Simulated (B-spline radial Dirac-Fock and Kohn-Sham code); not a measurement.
**Rn⁴³⁺: scattering cross sections and density moments**

System: Rn⁴³⁺ in the configuration [Kr] 4d7.

The run's input, task.json:

```json
{"items": [{
  "Z": 86,
  "q": 43,
  "cfg": [[1, 0, 2], [2, 0, 2], [2, 1, 6], [3, 0, 2], [3, 1, 6], [3, 2, 10], [4, 0, 2], [4, 1, 6], [4, 2, 7]],
  "A": 222,
  "rrms": 5.6915,
  "do": ["scatter"],
  "s": [0.0, 0.05, 0.1, 0.15, 0.2, 0.25, 0.3, 0.35, 0.4, 0.45, 0.5, 0.6, 0.7, 0.8, 0.9, 1.0, 1.1, 1.2, 1.4, 1.6, 1.8, 2.0, 2.5, 3.0, 3.5, 4.0, 5.0, 6.0],
  "pz": [0, 0.1, 0.2, 0.3, 0.4, 0.5, 0.6, 0.8, 1.0, 1.2, 1.4, 1.6, 1.8, 2.0, 2.5, 3.0, 4.0, 5.0, 7.0, 10.0, 15.0, 20.0, 30.0, 40.0, 60.0, 100.0],
  "hv_scatter": [2000, 5000, 8047.8, 17479.3, 20000, 30000, 500000, 1000000]
}]}
```

Launch: `python xray_run.py task.json out`

Level of theory: relativistic Hartree-Fock (Dirac-Fock) wave functions, averaged over the configuration; a radial B-spline solver.

```
Sum of ⟨r⟩                          : 8.440 bohr
Sum of ⟨r²⟩                         : 2.553 bohr²
Sum of ⟨1/r⟩                        : 626.89 per bohr
Langevin diamagnetic susceptibility : -2.02 × 10⁻⁶ cm³/mol
Lamb shielding (α²/3)Σ⟨1/r⟩         : 11130 ppm
```

Coherent scattering is the Thomson cross section weighted by f₀², without anomalous dispersion; incoherent scattering is Klein-Nishina weighted by S. The Lamb formula is the non-relativistic shielding expression. Electron correlation is left out. A dash stands where the photon energy is too low for the impulse approximation behind that column.

| hν (keV) | coherent (b) | incoherent (b) | incoherent per electron (b) |
| --- | --- | --- | --- |
| 2 | 1216 | – | – |
| 5 | 1148 | – | – |
| 8.0478 | 1037 | – | – |
| 17.4793 | 659.6 | 5.538 | 0.129 |
| 20 | 582.4 | 6.425 | 0.149 |
| 30 | 379.5 | 9.312 | 0.217 |
| 500 | 3.948 | 11.83 | 0.275 |
| 1000 | 1.044 | 8.897 | 0.207 |

Incoherent scattering overtakes coherent scattering between 30 and 500 keV.

Values without a named source are computed, but for edge energies of neutral atoms, which are taken from tables.
